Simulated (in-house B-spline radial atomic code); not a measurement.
Whole-atom quantities along the 51-electron series, configuration [Kr] 4d10 4f5. Breit and QED terms are first order and not part of the total energy; the density at the nucleus is averaged over the nuclear charge. Computed with a B-spline radial code for spherical atoms: Dirac-Hartree-Fock, average of the configuration, finite nuclei.

```tsv
ion	Z	E/Z² (Eh)	Σ<r²> (bohr²)	n(0)/Z³ (bohr⁻³)	Lamb diamagnetic shielding (ppm)	repulsion over attraction	Breit energy (eV)	self-energy (eV)	vacuum polarisation (eV)	Dirac less non-relativistic energy (Eh)
Bi32+	83	-3.0542	4.3736	4.6635	10935.4	0.10642	682.03	598.89	-123.09	-1468.1
Po33+	84	-3.07	4.2086	4.8612	11136.8	0.10508	711.28	628.76	-131.16	-1551.86
At34+	85	?	?	?	?	?	?	?	?	?
Rn35+	86	?	?	?	?	?	?	?	?	?
Fr36+	87	-3.1174	3.7657	5.5168	11758.6	0.10117	804.79	726.41	-158.54	-1827.55
Ra37+	88	-3.1333	3.6333	5.7687	11972.2	0.099889	837.97	761.89	-168.86	-1928.21
Ac38+	89	?	?	?	?	?	?	?	?	?
Th39+	90	-3.1651	3.3882	6.31	12409.7	0.097374	907.52	837.66	-191.49	-2143.67
Pa40+	91	-3.1811	3.2746	6.6788	12634.7	0.096129	944.01	878.13	-204.11	-2259.36
U41+	92	-3.1971	3.1665	6.9097	12862	0.094909	981.53	920.41	-217.1	-2379.33
Np42+	93	-3.2133	3.0635	7.3448	13095.2	0.093686	1020.36	964.7	-231.48	-2506.01
Pu43+	94	-3.2294	2.9652	7.6072	13330.7	0.092488	1060.27	1011.01	-246.2	-2637.13
Am44+	95	-3.2457	2.8715	7.9958	13571.7	0.091293	1101.52	1059.47	-262.22	-2774.92
```

(1) Fill in the row of At34+.

(2) Fill in the row of Rn35+.

(3) Fill in the row of Ac38+.

(4) With what power of Z does the column «Breit energy (eV)» change over this range?

Results:

(1) E/Z² (Eh): -3.0858; Σ<r²> (bohr²): 4.0528; n(0)/Z³ (bohr⁻³): 5.0976; Lamb diamagnetic shielding (ppm): 11341.3; repulsion over attraction: 0.10376; Breit energy (eV): 741.49; self-energy (eV): 659.93; vacuum polarisation (eV): -139.8; Dirac less non-relativistic energy (Eh): -1639.73.

(2) E/Z² (Eh): -3.1016; Σ<r²> (bohr²): 3.9053; n(0)/Z³ (bohr⁻³): 5.2684; Lamb diamagnetic shielding (ppm): 11548.1; repulsion over attraction: 0.10246; Breit energy (eV): 772.62; self-energy (eV): 692.45; vacuum polarisation (eV): -148.81; Dirac less non-relativistic energy (Eh): -1731.32.

(3) E/Z² (Eh): -3.1492; Σ<r²> (bohr²): 3.5076; n(0)/Z³ (bohr⁻³): 6.0781; Lamb diamagnetic shielding (ppm): 12189.6; repulsion over attraction: 0.098621; Breit energy (eV): 872.24; self-energy (eV): 798.96; vacuum polarisation (eV): -179.94; Dirac less non-relativistic energy (Eh): -2033.79.

(4) A fit of the logarithm of its size against log Z from Z = 83 to 95 has slope 3.55.

Cost: 26 timed runs behind this took 0.05 to 1.2 s of wall time each (median 0.34 s), on one thread (processor not recorded).
